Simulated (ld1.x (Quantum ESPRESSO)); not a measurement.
## Pseudopotential generation for Ba: TM, PBE, scalar-relativistic.

ld1.x (Quantum ESPRESSO) 7.5 was run on this input:

```
&input
   title='Ba', zed=56., rel=1, dft='PBE', iswitch=3,
   config='[Xe] 5d0 6s2 6p0',
   nld=3, rlderiv=4.55, eminld=-4.0, emaxld=5.0, deld=0.02
 /
 &inputp
   pseudotype=2, tm=.true., lloc=-1, rcloc=2.75,
   nlcc=.true.,
   file_pseudopw='Ba.UPF', file_wfcaegen='ae.wfc', file_wfcncgen='nc.wfc', file_beta='beta', file_chi='chi'
 /
3
5S  1  0   2.00   0.00  2.40  2.40  0.0
5P  2  1   6.00   0.00  2.55  2.55  0.0
5D  3  2   0.00   0.00  4.20  4.20  0.0
 &test
   configts(1)='5s2 5p6 5d0 6s2 6p0'
 /
```

Command:

```bash
ld1.x < Ba.in > Ba.out
```

The program printed (shortened: banner, matrices, multipoles, cross overlaps and the repeated all-electron block are left out):

```
Program LD1 v.7.5
     --------------------------- All-electron run ----------------------------

     Ba
     scalar relativistic calculation

     atomic number is 56.00
     dft =PBE   lsd =0 sic =0 latt =0  beta=0.20 tr2=1.0E-14
     Exchange-correlation= PBE
                           (   1   4   3   4   0   0   0)
     mesh =1251 r(mesh) =  99.44933 a.u. xmin = -7.00 dx = 0.01250
     1 Ry =  13.60569312 eV, c = 137.03599908

     n l     nl                  e(Ry)          e(Ha)          e(eV)
     1 0     1S 1( 2.00)     -2738.5853     -1369.2927    -37260.3516
     2 0     2S 1( 2.00)      -432.8599      -216.4299     -5889.3583
     2 1     2P 1( 6.00)      -388.1370      -194.0685     -5280.8732
     3 0     3S 1( 2.00)       -91.3707       -45.6853     -1243.1616
     3 1     3P 1( 6.00)       -77.0351       -38.5175     -1048.1154
     4 0     4S 1( 2.00)       -17.9264        -8.9632      -243.9009
     4 1     4P 1( 6.00)       -13.3031        -6.6515      -180.9974
     3 2     3D 1(10.00)       -56.2210       -28.1105      -764.9254
     5 0     5S 1( 2.00)        -2.4750        -1.2375       -33.6742
     5 1     5P 1( 6.00)        -1.3771        -0.6885       -18.7362
     4 2     4D 1(10.00)        -6.5915        -3.2957       -89.6816
     5 2     5D 1( 0.00)        -0.1483        -0.0742        -2.0184
     6 0     6S 1( 2.00)        -0.2374        -0.1187        -3.2298
     6 1     6P 1( 0.00)        -0.0914        -0.0457        -1.2431

     final scf error:  4.6E-15 reached in  24 iterations

     Etot =  -16271.136493 Ry,   -8135.568246 Ha, -221380.089882 eV

     Ekin =   17177.543448 Ry,    8588.771724 Ha,  233712.384758 eV
     Encl =  -39371.507813 Ry,  -19685.753907 Ha, -535676.653095 eV
     Eh   =    6317.763271 Ry,    3158.881635 Ha,   85957.548284 eV
     Exc  =    -394.935398 Ry,    -197.467699 Ha,   -5373.369828 eV

     normalization and overlap integrals

     s(1S/1S) =  1.000000  <r> =   0.0256  <r2> =    0.0009  r(max) =   0.0164
     s(2S/2S) =  1.000000  <r> =   0.1097  <r2> =    0.0142  r(max) =   0.0930
     s(2P/2P) =  1.000000  <r> =   0.0962  <r2> =    0.0113  r(max) =   0.0742
     s(3S/3S) =  1.000000  <r> =   0.2919  <r2> =    0.0974  r(max) =   0.2657
     s(3P/3P) =  1.000000  <r> =   0.2899  <r2> =    0.0975  r(max) =   0.2591
     s(4S/4S) =  1.000000  <r> =   0.6739  <r2> =    0.5124  r(max) =   0.6217
     s(4P/4P) =  1.000000  <r> =   0.7155  <r2> =    0.5822  r(max) =   0.6535
     s(3D/3D) =  1.000000  <r> =   0.2666  <r2> =    0.0839  r(max) =   0.2148
     s(5S/5S) =  1.000000  <r> =   1.6386  <r2> =    3.0189  r(max) =   1.4728
     s(5P/5P) =  1.000000  <r> =   1.9202  <r2> =    4.1873  r(max) =   1.6689
     s(4D/4D) =  1.000000  <r> =   0.8004  <r2> =    0.7442  r(max) =   0.6957
     s(5D/5D) =  1.000000  <r> =   3.5600  <r2> =   15.5520  r(max) =   2.4897
     s(6S/6S) =  1.000000  <r> =   4.7902  <r2> =   25.9466  r(max) =   4.1564
     s(6P/6P) =  1.000000  <r> =   6.4470  <r2> =   47.4223  r(max) =   5.4040

     ------------------------ End of All-electron run ------------------------

     --------------------- Generating NC pseudopotential ---------------------

      Generating local potential from pseudized AE potential:
      Matching radius rcloc =   2.7500

      Local pseudo, rcloc= 2.717 Estimated cut-off energy=     3.39 Ry

      Computing core charge for nlcc:

       r > 1.19 : true rho core
       r < 1.19 : rho core = a sin(br)/r    a=  12.78  b=   2.27

      Integrated core pseudo-charge :  10.45

      Wfc   5S  rcut= 2.398  Using Troullier-Martins method

      Wfc   5P  rcut= 2.521  Using Troullier-Martins method

      Wfc   5D  rcut= 4.156  Using Troullier-Martins method

     ------------------- End of pseudopotential generation -------------------

     Computing logarithmic derivative in   4.56500
     Computing logarithmic derivative in   4.56500
     Computing the partial wave expansion
     R is outside the sphere for l=    0 j= 0.00
     R is outside the sphere for l=    1 j= 0.00
     R is outside the sphere for l=    2 j= 0.00

     ---------------------- Testing the pseudopotential ----------------------

     Ba
     scalar relativistic calculation

     atomic number is 56.00   valence charge is 10.00
     dft =PBE   lsd =0 sic =0 latt =0  beta=0.20 tr2=1.0E-14
     mesh =1251 r(mesh) =  99.44933 xmin = -7.00 dx = 0.01250

     n l     nl             e AE (Ry)        e PS (Ry)    De AE-PS (Ry)
     1 0     5S   1( 2.00)       -2.47501       -2.47501        0.00000
     2 1     5P   1( 6.00)       -1.37708       -1.37709        0.00000
     3 2     5D   1( 0.00)       -0.14835       -0.14835        0.00000
     2 0     6S   1( 2.00)       -0.23738       -0.22964       -0.00774  !
     3 1     6P   1( 0.00)       -0.09137       -0.09001       -0.00136

     eps = 3.7E-15  iter = 22

     Etot =  -16271.136493 Ry,   -8135.568246 Ha, -221380.089882 eV
     Etotps =   -65.670789 Ry,     -32.835395 Ha,    -893.496603 eV

     Ekin =      11.593610 Ry,       5.796805 Ha,     157.739104 eV
     Encl =     -95.380910 Ry,     -47.690455 Ha,   -1297.723397 eV
     Ehrt =      39.391146 Ry,      19.695573 Ha,     535.943841 eV
     Ecxc =     -23.231237 Ry,     -11.615618 Ha,    -316.077077 eV
     (Ecc =     -14.107917 Ry,      -7.053959 Ha,    -191.947990 eV)
     Epseu=       1.956602 Ry,       0.978301 Ha,      26.620925 eV

     ---------------------- End of pseudopotential test ----------------------
```

ld1.x takes every shell without a wave as core, so the model core holds the 6s electrons as well and exchange and correlation see them twice. This cancels in the reference configuration, but the file is broken for other ones, and its errors say nothing about a proper core correction.

Generation and configuration tests took about 1.4 s on one core of a shared server CPU.
